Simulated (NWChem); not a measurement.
System: BH$_{4}$OCl; SMILES of its parts BCl.O

NWChem input:

```
start job
memory heap 200 mb stack 900 mb global 1100 mb
geometry units angstroms noautoz
  B      0.840554    -0.411776     0.000000
  H      1.424218    -0.621279    -1.039092
  H      1.424218    -0.621279     1.039092
  Cl    -0.119320     1.162380     0.000000
  O     -0.340422    -1.565664     0.000000
  H     -0.903619    -1.391556    -0.771090
  H     -0.903619    -1.391556     0.771090
end
basis spherical
  * library def2-svp
end
dft
  xc xtpss03 ctpss03
  iterations 150
  mulliken
end
task dft energy
```

NWChem printed, in part:

```
             Northwest Computational Chemistry Package (NWChem) 7.3.0
             --------------------------------------------------------

 CS  symmetry detected

                             Geometry "geometry" -> ""
                             -------------------------

 Output coordinates in angstroms (scale by  1.889725989 to convert to a.u.)

  No.       Tag          Charge          X              Y              Z
 ---- ---------------- ---------- -------------- -------------- --------------
    1 B                    5.0000     0.82922308    -0.43973870     0.00000000
    2 H                    1.0000     1.41436034    -0.64509097    -1.03909200
    3 H                    1.0000     1.41436034    -0.64509097     1.03909200
    4 Cl                  17.0000    -0.14180707     1.12756015     0.00000000
    5 O                    8.0000    -0.34352771    -1.60198541     0.00000000
    6 H                    1.0000    -0.90794710    -1.43188188    -0.77109000
    7 H                    1.0000    -0.90794710    -1.43188188     0.77109000

 Effective nuclear repulsion energy (a.u.)      97.6546189433

      Symmetry information
      --------------------

 Group name             Cs
 Group number              2
 Group order               2
 No. of unique centers     5

                                 NWChem DFT Module
                                 -----------------

 Summary of "ao basis" -> "ao basis" (spherical)
 ------------------------------------------------------------------------------
       Tag                 Description            Shells   Functions and Types
 ---------------- ------------------------------  ------  ---------------------
 B                          def2-svp                 6       14   3s2p1d
 H                          def2-svp                 3        5   2s1p
 Cl                         def2-svp                 8       18   4s3p1d
 O                          def2-svp                 6       14   3s2p1d

      Symmetry analysis of basis
      --------------------------

        a'         43
        a"         23

            General Information
            -------------------
          SCF calculation type: DFT
          Wavefunction type:  closed shell.
          No. of atoms     :     7
          No. of electrons :    34
           Alpha electrons :    17
            Beta electrons :    17
          Charge           :     0
          Spin multiplicity:     1
          Use of symmetry is: on ; symmetry adaption is: on
          Maximum number of iterations: 150
          AO basis - number of functions:    66
                     number of shells:    32
          Convergence on energy requested:  1.00D-06
          Convergence on density requested:  1.00D-05
          Convergence on gradient requested:  5.00D-04

              XC Information
              --------------
                  TPSS metaGGA Exchange Functional  1.000
             TPSS03 metaGGA Correlation Functional  1.000

             Grid Information
             ----------------
          Grid used for XC integration:  medium
          Radial quadrature: Mura-Knowles
          Angular quadrature: Lebedev.
          Tag              B.-S. Rad. Rad. Pts. Rad. Cut. Ang. Pts.
          ---              ---------- --------- --------- ---------
          B                   0.85       49           8.0       434
          H                   0.35       45           9.0       434
          Cl                  1.00       88           8.0       590
          O                   0.60       49           8.0       434
          Grid pruning is: on
          Number of quadrature shells:   276
          Spatial weights used:  Erf1

      Superposition of Atomic Density Guess
      -------------------------------------

 Sum of atomic energies:        -560.51578376

      Non-variational initial energy
      ------------------------------

 Total energy =    -561.523496
 1-e energy   =    -966.015435
 2-e energy   =     306.837320
 HOMO         =      -0.349624
 LUMO         =       0.069064

      Symmetry analysis of molecular orbitals - initial
      -------------------------------------------------

  Numbering of irreducible representations:

     1 a'          2 a"

  Orbital symmetries:

     1 a'          2 a'          3 a'          4 a'          5 a"
     6 a'          7 a'          8 a'          9 a'         10 a'
    11 a"         12 a'         13 a'         14 a"         15 a'
    16 a'         17 a"         18 a'         19 a'         20 a"
    21 a'         22 a'         23 a"         24 a'         25 a'
    26 a"         27 a'

     ---------------------------------------------
      Total Density - Mulliken Population Analysis
     ---------------------------------------------

    Atom       Charge   Shell Charges
 -----------   ------   -------------------------------------------------------
    1 B    5     4.74   1.99  0.86  0.16  1.24  0.41  0.09
    2 H    1     1.10   0.74  0.35  0.01
    3 H    1     1.10   0.74  0.35  0.01
    4 Cl  17    17.41   2.00  1.99  1.23  0.71  5.94  2.19  3.34  0.01
    5 O    8     8.32   1.99  1.08  0.56  2.94  1.75  0.01
    6 H    1     0.66   0.52  0.08  0.06
    7 H    1     0.66   0.52  0.08  0.06

   convergence    iter        energy       DeltaE   RMS-Dens  Diis-err
 ---------------- ----- ----------------- --------- --------- ---------
 d= 0,ls=0.0,diis     1   -562.4818540834 -6.60D+02  1.33D-02  3.53D-01
 d= 0,ls=0.0,diis     2   -562.5030174761 -2.12D-02  7.90D-03  1.83D-01
 d= 0,ls=0.0,diis     3   -562.5230972914 -2.01D-02  2.66D-03  3.52D-02
 d= 0,ls=0.0,diis     4   -562.5278655023 -4.77D-03  3.07D-04  8.25D-04
 d= 0,ls=0.0,diis     5   -562.5279485245 -8.30D-05  1.15D-04  1.08D-04
  Resetting Diis
 d= 0,ls=0.0,diis     6   -562.5279589119 -1.04D-05  3.23D-05  8.45D-06
 d= 0,ls=0.0,diis     7   -562.5279597931 -8.81D-07  1.22D-05  3.11D-07
 d= 0,ls=0.0,diis     8   -562.5279597836  9.49D-09  7.40D-06  4.01D-07

         Total DFT energy =     -562.527959783588
      One electron energy =     -968.458543453669
           Coulomb energy =      350.717191689610
    Exchange-Corr. energy =      -42.441226962877
 Nuclear repulsion energy =       97.654618943349

 Numeric. integr. density =       33.999998812239

                  Occupations of the irreducible representations
                  ----------------------------------------------

                     irrep           alpha         beta
                     --------     --------     --------
                     a'               13.0         13.0
                     a"                4.0          4.0

                       DFT Final Molecular Orbital Analysis
                       ------------------------------------

 Vector   15  Occ=2.000000D+00  E=-3.016297D-01  Symmetry=a'
              MO Center=  3.9D-01,  2.2D-01,  2.1D-15, r^2= 2.7D+00
   Bfn.  Coefficient  Atom+Function         Bfn.  Coefficient  Atom+Function
  ----- ------------  ---------------      ----- ------------  ---------------
    36      0.389061  4 Cl py                33      0.323061  4 Cl py
     4     -0.243737  1 B  px                 5      0.211666  1 B  py
    30      0.188688  4 Cl py                35     -0.176591  4 Cl px
    15      0.175333  2 H  s                 20      0.175333  3 H  s
    47      0.162726  5 O  py                32     -0.146782  4 Cl px

 Vector   16  Occ=2.000000D+00  E=-2.543331D-01  Symmetry=a'
              MO Center= -9.2D-02,  8.7D-01,  1.0D-15, r^2= 1.8D+00
   Bfn.  Coefficient  Atom+Function         Bfn.  Coefficient  Atom+Function
  ----- ------------  ---------------      ----- ------------  ---------------
    35      0.529147  4 Cl px                32      0.390353  4 Cl px
    36      0.324001  4 Cl py                29      0.228921  4 Cl px
    33      0.221240  4 Cl py                47      0.169874  5 O  py
    30      0.131490  4 Cl py                50      0.113312  5 O  py
    45      0.104195  5 O  s                 15     -0.064476  2 H  s

 Vector   17  Occ=2.000000D+00  E=-2.279803D-01  Symmetry=a"
              MO Center=  2.7D-01,  6.0D-01, -1.7D-15, r^2= 2.4D+00
   Bfn.  Coefficient  Atom+Function         Bfn.  Coefficient  Atom+Function
  ----- ------------  ---------------      ----- ------------  ---------------
    37      0.570139  4 Cl pz                34      0.409186  4 Cl pz
    31      0.239247  4 Cl pz                 6      0.218868  1 B  pz
    16      0.206877  2 H  s                 21     -0.206877  3 H  s
    15      0.199795  2 H  s                 20     -0.199795  3 H  s
     9      0.052277  1 B  pz                57     -0.038494  6 H  s

 Vector   18  Occ=0.000000D+00  E=-2.254451D-02  Symmetry=a'
              MO Center= -9.4D-01, -1.3D+00,  2.0D-14, r^2= 3.1D+00
   Bfn.  Coefficient  Atom+Function         Bfn.  Coefficient  Atom+Function
  ----- ------------  ---------------      ----- ------------  ---------------
    45      0.881290  5 O  s                 58     -0.754492  6 H  s
    63     -0.754492  7 H  s                 49     -0.272049  5 O  px
    44      0.242559  5 O  s                  3      0.240009  1 B  s
    46     -0.216393  5 O  px                57     -0.175560  6 H  s
    62     -0.175560  7 H  s                 35     -0.171387  4 Cl px

 Vector   19  Occ=0.000000D+00  E= 4.562359D-02  Symmetry=a"
              MO Center= -1.0D+00, -1.4D+00, -6.5D-16, r^2= 2.9D+00
   Bfn.  Coefficient  Atom+Function         Bfn.  Coefficient  Atom+Function
  ----- ------------  ---------------      ----- ------------  ---------------
    58      1.208727  6 H  s                 63     -1.208727  7 H  s
    51      0.571264  5 O  pz                48      0.399218  5 O  pz
    57      0.207551  6 H  s                 62     -0.207551  7 H  s
     9      0.166862  1 B  pz                16      0.110909  2 H  s
    21     -0.110909  3 H  s                 34      0.052026  4 Cl pz

[...]
```

Level: TPSS/def2-SVP. Structure relaxed at the PBE0/def2-SVP level.
